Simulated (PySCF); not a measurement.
## A small calculation by hand: dipole moment from atomic charges

Al(H)(F)2(AsH3) (AlAsF2H4), SMILES [AsH3].[F][AlH][F] (of its parts, which are bonded in the computed structure), neutral, multiplicity 1. Atoms are numbered in the order given.

```xyz
8

Al     1.3571     0.4520     0.0000
H      1.4995     2.0166     0.0000
F      1.6145    -0.4008     1.4189
F      1.6145    -0.4008    -1.4189
As    -1.2786    -0.0032     0.0000
H     -2.1681     0.4458    -1.1397
H     -1.6723    -1.4637     0.0000
H     -2.1681     0.4458     1.1397
```
Charge 0, spin multiplicity 1.

Geometry optimised at B3LYP-D3(BJ)/def2-SVP. The structure was generated by enumeration; whether it is a known compound was not checked.

Charges (e) from PBE/def2-TZVP (PySCF):

| atom | IAO | ESP fit |
|---|---|---|
| Al1 | 1.090 | 0.927 |
| H2 | -0.232 | -0.282 |
| F3 | -0.573 | -0.424 |
| F4 | -0.573 | -0.424 |
| As5 | 0.235 | -0.028 |
| H6 | 0.015 | 0.070 |
| H7 | 0.023 | 0.091 |
| H8 | 0.015 | 0.070 |

The dipole moment of the full density is 4.48 D.

Question: What dipole moment does each set of point charges give, and which comes closer to that of the density?

Answer: 
μ = Σ q r, and 1 e Å = 4.8032 D.
IAO: Σ q r = (-1.123, 0.463, 0.000) e Å, |μ| = 5.83 D.
ESP fit: Σ q r = (-0.954, 0.120, 0.000) e Å, |μ| = 4.62 D.
ESP fit comes closer in size. Point charges leave out the atoms' own dipoles (lone pairs, polarised bonds); fits to the potential absorb them, partitions of the density don't.
